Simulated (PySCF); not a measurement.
Species: C6H2FNOS.
Geometry (PBE0-D3(BJ)/def2-SVP, Å), atoms numbered from 1 in this order:
```
atom  x, y, z in Å
N1     3.4843   -0.3873   -0.4246
C2     2.3404   -0.2682   -0.2878
C3     0.9235   -0.1898   -0.1165
C4     0.2211   -1.3482   -0.0435
O5    -1.1108   -1.3803    0.1177
C6    -1.7609   -0.2198    0.2135
F7    -3.0351   -0.4242    0.3711
C8    -1.1783    0.9926    0.1552
C9     0.2503    1.1124   -0.0222
S10    1.0455    2.5451   -0.1123
H11    0.6561   -2.3455   -0.1070
H12   -1.7937    1.8874    0.2419
```

Computed with PBE0-D3(BJ)/def2-SVP geometry optimisation, gas phase in PySCF 2.14.0.

Take the most abundant isotopes and a rigid rotor. 

(1) What are A, B and C (cm⁻¹)?

(2) What kind of rotor is it?

(3) Is it planar, by Δ = Ic − Ia − Ib?

(4) Which lines would a microwave search look for?

Results:

(1) Ia = 261.79, Ib = 567.86, Ic = 829.64 u·Å²; 505379 MHz·u·Å²/I gives 1930, 890.0 and 609.2 MHz, that is A = 0.06439, B = 0.02969, C = 0.02032 cm⁻¹.

(2) An asymmetric top; Ray's κ = -0.575.

(3) Planar: Δ = Ic − Ia − Ib = 0.00 u·Å². For a rigid frame Δ = −2 Σ m c², so it vanishes when all atoms lie in the ab plane; here none is more than 0.01 Å from it.

(4) The dipole components are |μa| = 5.03 D, |μb| = 1.37 D, |μc| = 0.00 D; the mirror of this Cs structure is the ab plane, so μc vanishes by symmetry (the 0.01 D computed is a residue) and there are no c-type lines. Intensities carry the squares of the components, which stand as 1.00 : 0.07 (a : b). Some lines, for components of 0.1 D or more:

```tsv
type	branch	J(Ka,Kc)	MHz	lower level (cm⁻¹)
a	Q	2(1,1) ← 2(1,2)	842	0.175
b	Q	1(1,0) ← 1(0,1)	1321	0.050
a	R	1(0,1) ← 0(0,0)	1499	0.000
b	Q	2(1,1) ← 2(0,2)	1652	0.148
b	R	2(0,2) ← 1(1,1)	1908	0.085
b	R	1(1,1) ← 0(0,0)	2540	0.000
a	R	2(1,2) ← 1(1,1)	2717	0.085
a	R	2(0,2) ← 1(0,1)	2949	0.050
b	Q	2(2,0) ← 2(1,1)	3171	0.203
a	R	2(1,1) ← 1(1,0)	3279	0.094
b	R	2(1,2) ← 1(0,1)	3758	0.050
b	Q	2(2,1) ← 2(1,2)	3964	0.175
b	R	2(2,1) ← 1(1,0)	6401	0.094
b	R	2(2,0) ← 1(1,1)	6731	0.085
```

No PBE0-D3(BJ)/def2-SVP frequencies stand behind this structure, so it isn't proved a minimum. No vibrational averaging or centrifugal distortion is included, and the geometry carries the error of its method. Quadrupole hyperfine structure (14N) is left out.

Cost: the PBE0-D3(BJ)/def2-SVP geometry optimisation behind this (12 atoms in its input) took 88 s on one thread of Arm Neoverse V2, with a peak memory of 0.61 GiB. The host was shared, so the time is rough.
